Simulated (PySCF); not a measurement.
Isomers of C4H11F3OSi2, mass 188.030 u with the commonest isotopes. Level of theory: PBE0/pcSseg-1 in PySCF (dipole) on a GFN2-xTB geometry, gas phase. One conformer each, none proved a minimum here; rigid rotors.

Task: Order these by radius of gyration √(Σ m r²/M), largest first.
A. `[F:1][C:2]([F:3])([F:4])[CH2:5][CH2:6][O:7][SiH2:8][CH2:9][SiH3:10]` with C2–C5–C6–O7 180°, C5–C6–O7–Si8 180°, C6–O7–Si8–C9 180°, O7–Si8–C9–Si10 180°
B. `[CH3:1][O:2][CH2:3][SiH2:4][SiH2:5][CH2:6][C:7]([F:8])([F:9])[F:10]` with C1–O2–C3–Si4 173°, O2–C3–Si4–Si5 -25°, C3–Si4–Si5–C6 -167°, Si4–Si5–C6–C7 -63°
C. `[CH3:1][C:2]([CH3:3])([O:4][SiH2:5][SiH3:6])[C:7]([F:8])([F:9])[F:10]` with C1–C2–O4–Si5 -160°, C2–O4–Si5–Si6 -173°
D. `[CH3:1][Si:2]([CH3:3])([CH3:4])[O:5][SiH2:6][C:7]([F:8])([F:9])[F:10]` with Si2–O5–Si6–C7 3°
E. `[CH3:1][O:2][Si@@H:3]([C@@H:4]([CH3:5])[SiH3:6])[C:7]([F:8])([F:9])[F:10]` with C1–O2–Si3–C4 -166°, O2–Si3–C4–C5 -79°

Result: A (3.370 Å), B (2.685 Å), D (2.423 Å), C (2.396 Å), E (2.308 Å).

Task: Order these by out-of-plane moment Σ m c² = (Ia + Ib − Ic)/2, largest first.
A. `[CH3:1][Si:2]([CH3:3])([CH3:4])[O:5][SiH2:6][C:7]([F:8])([F:9])[F:10]` with Si2–O5–Si6–C7 3°
B. `[CH3:1][O:2][Si@@H:3]([C@@H:4]([CH3:5])[SiH3:6])[C:7]([F:8])([F:9])[F:10]` with C1–O2–Si3–C4 -166°, O2–Si3–C4–C5 -79°
C. `[CH3:1][O:2][CH2:3][SiH2:4][SiH2:5][CH2:6][C:7]([F:8])([F:9])[F:10]` with C1–O2–C3–Si4 173°, O2–C3–Si4–Si5 -25°, C3–Si4–Si5–C6 -167°, Si4–Si5–C6–C7 -63°
D. `[F:1][C:2]([F:3])([F:4])[CH2:5][CH2:6][O:7][SiH2:8][CH2:9][SiH3:10]` with C2–C5–C6–O7 180°, C5–C6–O7–Si8 180°, C6–O7–Si8–C9 180°, O7–Si8–C9–Si10 180°
E. `[CH3:1][C:2]([CH3:3])([O:4][SiH2:5][SiH3:6])[C:7]([F:8])([F:9])[F:10]` with C1–C2–O4–Si5 -160°, C2–O4–Si5–Si6 -173°

Result: B (159.15 u·Å²), A (131.93 u·Å²), E (112.83 u·Å²), C (68.45 u·Å²), D (54.24 u·Å²).

Task: Order these by rotational constant B, largest first.
A. `[F:1][C:2]([F:3])([F:4])[CH2:5][CH2:6][O:7][SiH2:8][CH2:9][SiH3:10]` with C2–C5–C6–O7 180°, C5–C6–O7–Si8 180°, C6–O7–Si8–C9 180°, O7–Si8–C9–Si10 180°
B. `[CH3:1][O:2][CH2:3][SiH2:4][SiH2:5][CH2:6][C:7]([F:8])([F:9])[F:10]` with C1–O2–C3–Si4 173°, O2–C3–Si4–Si5 -25°, C3–Si4–Si5–C6 -167°, Si4–Si5–C6–C7 -63°
C. `[CH3:1][C:2]([CH3:3])([O:4][SiH2:5][SiH3:6])[C:7]([F:8])([F:9])[F:10]` with C1–C2–O4–Si5 -160°, C2–O4–Si5–Si6 -173°
D. `[CH3:1][Si:2]([CH3:3])([CH3:4])[O:5][SiH2:6][C:7]([F:8])([F:9])[F:10]` with Si2–O5–Si6–C7 3°
E. `[CH3:1][O:2][Si@@H:3]([C@@H:4]([CH3:5])[SiH3:6])[C:7]([F:8])([F:9])[F:10]` with C1–O2–Si3–C4 -166°, O2–Si3–C4–C5 -79°

Result: E (695.5 MHz), C (560.9 MHz), D (547.0 MHz), B (426.4 MHz), A (246.2 MHz).

```
                            SMILES  point group  Ia (u·Å²)  Ib (u·Å²)  Ic (u·Å²)      κ  μa (D)  μb (D)  μc (D)
CO[Si@@H]([C@@H](C)[SiH3])C(F)(F)F           C1     433.73     726.69     842.11  -0.66    1.31    1.79    0.87
          COC[SiH2][SiH2]CC(F)(F)F           C1     239.02    1185.23    1287.35  -0.96    3.67    0.34    1.59
      CC(C)(O[SiH2][SiH3])C(F)(F)F           C1     291.60     901.00     966.94  -0.94    0.07    1.56    0.72
          FC(F)(F)CCO[SiH2]C[SiH3]           Cs     137.17    2052.40    2081.09  -1.00    1.64    0.49    0.00
        C[Si](C)(C)O[SiH2]C(F)(F)F           Cs     312.13     923.92     972.19  -0.95    2.35    1.06    0.02
```

Time and hardware: 5 timed runs behind this (PBE0/pcSseg-1 NMR shielding; inputs of 21 atoms) took 58 s to 2.5 min of wall time each (median 78 s), on one thread of various AMD EPYC, Arm Neoverse and Intel Xeon processors. The hosts were shared with other jobs.
